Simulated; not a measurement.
All-electron atom: Sg4+ in [Rn] 5f14 6d2 (the NIST ground configuration).

Calculated with a radial shooting solver on a logarithmic mesh with Libxc functionals: Dirac Kohn-Sham, exchange-only B88, spin-unpolarised, spherical densities, finite nucleus; open shells are shared between the two j in proportion to 2j + 1; Fermi nuclear charge, rms radius 5.97 fm (estimated from 0.836 A^(1/3) + 0.57 fm).

Energy parts (hartree):
part                    energy
total              -40738.2522
kinetic             54957.1912
electron-nucleus  -109722.7116
Hartree             14650.6776
exchange             -623.4093

Orbitals (lengths in bohr, moments of r in powers of bohr; <r^-3> diverges for s and p1/2):
| orbital | occ. | eigenvalue (hartree) | <r^-3> | small-component weight |
|---|---|---|---|---|
| 1s1/2 | 2 | -6069.807 | - | 1.79e-01 |
| 2s1/2 | 2 | -1202.211 | - | 4.35e-02 |
| 2p1/2 | 2 | -1168.053 | - | 4.40e-02 |
| 2p3/2 | 4 | -875.0701 | 59910 | 3.45e-02 |
| 3s1/2 | 2 | -317.8133 | - | 1.52e-02 |
| 3p1/2 | 2 | -301.4586 | - | 1.53e-02 |
| 3p3/2 | 4 | -231.5230 | 15850 | 1.25e-02 |
| 3d3/2 | 4 | -205.8639 | 2860 | 1.24e-02 |
| 3d5/2 | 6 | -193.1140 | 1995 | 1.17e-02 |
| 4s1/2 | 2 | -88.67037 | - | 5.83e-03 |
| 4p1/2 | 2 | -80.84306 | - | 5.74e-03 |
| 4p3/2 | 4 | -61.37055 | 4517 | 4.66e-03 |
| 4d3/2 | 4 | -49.10814 | 788.6 | 4.44e-03 |
| 4d5/2 | 6 | -45.78920 | 531.9 | 4.20e-03 |
| 4f5/2 | 6 | -29.64294 | 141.7 | 3.85e-03 |
| 4f7/2 | 8 | -28.69058 | 129.7 | 3.76e-03 |
| 5s1/2 | 2 | -22.57195 | - | 2.12e-03 |
| 5p1/2 | 2 | -19.19894 | - | 2.01e-03 |
| 5p3/2 | 4 | -13.88581 | 1223 | 1.58e-03 |
| 5d3/2 | 4 | -8.96226 | 187.9 | 1.35e-03 |
| 5d5/2 | 6 | -8.19035 | 123.9 | 1.26e-03 |
| 6s1/2 | 2 | -4.74007 | - | 5.57e-04 |
| 6p1/2 | 2 | -3.64144 | - | 4.69e-04 |
| 6p3/2 | 4 | -2.69716 | 203.6 | 3.23e-04 |
| 5f5/2 | 6 | -2.58910 | 21.26 | 8.04e-04 |
| 5f7/2 | 8 | -2.45235 | 18.95 | 7.68e-04 |
| 6d3/2 | 0.8 | -1.48027 | 19.08 | 1.80e-04 |
| 7s1/2 | 0 | -1.41597 | - | 1.15e-04 |
| 6d5/2 | 1.2 | -1.40367 | 12.21 | 1.63e-04 |
| 7p1/2 | 0 | -1.14222 | - | 9.20e-05 |
| 7p3/2 | 0 | -0.97556 | 39.19 | 7.34e-05 |

The highest occupied level is 6d5/2 at -38.196 eV. The configuration is held as typed, so some empty levels lie below it. Summed over all electrons, <r^2> = 46.15 bohr^2, which gives a Langevin (diamagnetic) susceptibility term of -36.6 x 10^-6 cm^3/mol.

The run behind this took 0.19 s of wall time on one thread (processor not recorded).
